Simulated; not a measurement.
Rh4+, configuration [Kr] 4d5.

All-electron calculation, non-relativistic Kohn-Sham, PBE, spin-polarised, spherical densities, point nucleus; open shells are filled with parallel spins first (spin-orbit coupling, left out, can overturn this in heavy ions); relativity is left out, which matters for an element this heavy. Program: a radial shooting solver on a logarithmic mesh with Libxc functionals.

Energy parts (eV):
total: -127454.644
kinetic: 127401.807
electron-nucleus: -301272.181
Hartree: 50065.741
exchange-correlation: -3650.010

Orbitals (lengths in bohr, moments of r in powers of bohr; <r^-3> diverges for s and p1/2; r(max) is where P^2 peaks):
[
 {"orbital": "1s down", "occ.": "1", "eigenvalue (eV)": "-22426.63", "r(max)": "0.02240", "<r^-3>": "-", "<r>": "0.03385", "<r^4>": "5.952e-06"},
 {"orbital": "1s up", "occ.": "1", "eigenvalue (eV)": "-22426.62", "r(max)": "0.02240", "<r^-3>": "-", "<r>": "0.03385", "<r^4>": "5.952e-06"},
 {"orbital": "2s up", "occ.": "1", "eigenvalue (eV)": "-3236.816", "r(max)": "0.1247", "<r^-3>": "-", "<r>": "0.1473", "<r^4>": "0.001107"},
 {"orbital": "2s down", "occ.": "1", "eigenvalue (eV)": "-3235.795", "r(max)": "0.1247", "<r^-3>": "-", "<r>": "0.1472", "<r^4>": "0.001106"},
 {"orbital": "2p up", "occ.": "3", "eigenvalue (eV)": "-3004.636", "r(max)": "0.09791", "<r^-3>": "2884", "<r>": "0.1260", "<r^4>": "0.0007352"},
 {"orbital": "2p down", "occ.": "3", "eigenvalue (eV)": "-3003.890", "r(max)": "0.09790", "<r^-3>": "2885", "<r>": "0.1259", "<r^4>": "0.0007348"},
 {"orbital": "3s up", "occ.": "1", "eigenvalue (eV)": "-620.5876", "r(max)": "0.3629", "<r^-3>": "-", "<r>": "0.4030", "<r^4>": "0.05284"},
 {"orbital": "3s down", "occ.": "1", "eigenvalue (eV)": "-620.1109", "r(max)": "0.3630", "<r^-3>": "-", "<r>": "0.4028", "<r^4>": "0.05266"},
 {"orbital": "3p up", "occ.": "3", "eigenvalue (eV)": "-528.7557", "r(max)": "0.3497", "<r^-3>": "495.4", "<r>": "0.3958", "<r^4>": "0.05333"},
 {"orbital": "3p down", "occ.": "3", "eigenvalue (eV)": "-528.1947", "r(max)": "0.3498", "<r^-3>": "495.1", "<r>": "0.3957", "<r^4>": "0.05309"},
 {"orbital": "3d up", "occ.": "5", "eigenvalue (eV)": "-359.7005", "r(max)": "0.2914", "<r^-3>": "75.88", "<r>": "0.3698", "<r^4>": "0.05036"},
 {"orbital": "3d down", "occ.": "5", "eigenvalue (eV)": "-358.8094", "r(max)": "0.2917", "<r^-3>": "75.84", "<r>": "0.3696", "<r^4>": "0.05001"},
 {"orbital": "4s up", "occ.": "1", "eigenvalue (eV)": "-131.1460", "r(max)": "0.9039", "<r^-3>": "-", "<r>": "0.9948", "<r^4>": "1.846"},
 {"orbital": "4s down", "occ.": "1", "eigenvalue (eV)": "-126.6978", "r(max)": "0.9000", "<r^-3>": "-", "<r>": "0.9912", "<r^4>": "1.833"},
 {"orbital": "4p up", "occ.": "3", "eigenvalue (eV)": "-102.7346", "r(max)": "0.9482", "<r^-3>": "81.65", "<r>": "1.063", "<r^4>": "2.528"},
 {"orbital": "4p down", "occ.": "3", "eigenvalue (eV)": "-98.1746", "r(max)": "0.9435", "<r^-3>": "82.83", "<r>": "1.061", "<r^4>": "2.539"},
 {"orbital": "4d up", "occ.": "5", "eigenvalue (eV)": "-56.9273", "r(max)": "1.085", "<r^-3>": "8.554", "<r>": "1.291", "<r^4>": "6.331"},
 {"orbital": "4d down", "occ.": "0", "eigenvalue (eV)": "-52.4167", "r(max)": "1.080", "<r^-3>": "8.511", "<r>": "1.305", "<r^4>": "6.813"}
]

The highest occupied level is 4d up at -56.927 eV. The spin density at the nucleus is -2.305 e/bohr^3 (1s -0.044, 2s -0.932, 3s 0.230, 4s -1.560). Summed over all electrons, <r^2> = 22.91 bohr^2, which gives a Langevin (diamagnetic) susceptibility term of -18.1 x 10^-6 cm^3/mol. The density falls to 0.001 e/bohr^3 at r = 2.94 bohr. Spin moment in Bohr magnetons: 5. Virial ratio -V/T = 2.00041. For comparison, the ionisation energy in NIST's Atomic Spectra Database is 63 eV (theoretical). In exact Kohn-Sham theory the highest level is minus the ionisation energy, but local and semilocal functionals leave it too shallow, through self-interaction and a potential that decays too fast; potentials with the right tail come closer. The electron density at the nucleus is 6.379e+04 e/bohr^3.

Timing: the calculation behind this took 0.2 s (wall time) on one thread (processor not recorded).
